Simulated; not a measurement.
Input:

Input:
```yaml
crystal:
  periodic: [false, false, false]
  atoms:
    - {symbol: Si, position_ang: [-0.26309224, -0.33452647, 0.36030131]}
    - {symbol: H, position_ang: [-1.07592726, -1.32984891, -0.45101478]}
    - {symbol: F, position_ang: [0.52880206, 0.66813551, -0.51035595]}
basis:
  gaussian:
    orbitals: def2-TZVPD
hamiltonian:
  xc: {name: PBE0}
total_charge: 1
magnetization: {spin_polarized: true, initial_magnetization: 1}
output: {forces: true}
```

Q: What final total energy does it print?

A: -389.42218 Eh (PBE0/def2-TZVPD). The basis has 92 functions.
